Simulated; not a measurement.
Bk89+, 8 electrons, occupied as [He] 2s2 2p4 (the NIST ground configuration). All-electron calculation, scalar-relativistic Kohn-Sham, LDA (Slater exchange, VWN5 correlation), spin-polarised, spherical densities, finite nucleus; open shells are filled with parallel spins first (spin-orbit coupling, left out, can overturn this in heavy ions); Fermi nuclear charge, rms radius 5.82 fm (estimated from 0.836 A^(1/3) + 0.57 fm). Program: a radial shooting solver on a logarithmic mesh with Libxc functionals. Some entries of the table are withheld. Estimate them.

orbital,occ.,eigenvalue (hartree),<r^2> (bohr^2)
1s up,1,-5244.819,(1)
1s down,1,-5242.962,(2)
2s up,1,-1287.664,(3)
2s down,1,-1284.858,(4)
2p up,3,-1119.136,0.002889
2p down,1,-1116.004,0.002897

Answer. 
(1) 1s up <r^2> (bohr^2): 0.0002242
(2) 1s down <r^2> (bohr^2): 0.0002241
(3) 2s up <r^2> (bohr^2): 0.003199
(4) 2s down <r^2> (bohr^2): 0.003204

Time and hardware: the run behind this needed 0.08 s of wall time on one thread (processor not recorded).
